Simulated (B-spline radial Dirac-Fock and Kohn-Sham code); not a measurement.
**Auger decay of the M3 hole in At⁺**

System: At⁺ in the configuration 1s2 2s2 2p6 3s2 3p6 3d10 4s2 4p6 4d10 4f14 5s2 5p6 5d10 6s2 6p4.

Input of the calculation (task.json; shells as n, l, electrons):

```json
{"items": [{
  "Z": 85,
  "q": 1,
  "cfg": [[1, 0, 2], [2, 0, 2], [2, 1, 6], [3, 0, 2], [3, 1, 6], [3, 2, 10], [4, 0, 2], [4, 1, 6], [4, 2, 10], [4, 3, 14], [5, 0, 2], [5, 1, 6], [5, 2, 10], [6, 0, 2], [6, 1, 4]],
  "A": 210,
  "rrms": 5.5391,
  "do": ["binding", "quiet", "decay"],
  "holes": ["K", "L1", "L2", "L3", "M1", "M2", "M3", "M4", "M5", "N1", "N2", "N3", "N4", "N5", "N6", "N7"]
}]}
```

Command: `python xray_run.py task.json out`

Method: one-electron (LDA, Dirac) transition rates at Dirac-Fock energies. Computed with a B-spline atomic structure program. Kinetic energies are configuration averages from the vacuum level; the two-hole energies are estimated from single-hole states.

```
transition  kinetic energy (eV)  width (meV)  share (%)
   M3-M5N4                44.53          727        6.6
   M3-M5N5                73.93          947        8.5
   M3-M4N6                252.3          214        1.9
   M3-M4N7                257.3          309        2.8
   M3-M5N6                371.6         2520       22.7
   M3-M5N7                379.6         3060       27.6
   M3-M5O1                394.4          248        2.2
   M3-M5O2                447.2          247        2.2
   M3-M5O3                    –          288        2.6
   M3-M5O5                562.1          120        1.1
   M3-N3N3               1849.2          120        1.1
   M3-N3N4               2076.4          179        1.6
   M3-N3N5               2106.6          233        2.1
   M3-N3N6               2401.6          167        1.5
   M3-N3N7               2408.8          191        1.7
   M3-N6N7               2960.3          188        1.7
```

A dash stands for an energy that rests on an unreliable hole state.

Coster-Kronig rates are the weakest part of this model and often come out 1.5 to 2.5 times too large. The listed channels hold 88 % of the non-radiative rate. Summed by principal shells, of 11.1 eV in all: MMN 70.1 %, MNN 14.8 %, MMO 11.0 %, MNO 2.8 %, MMP 0.9 %.
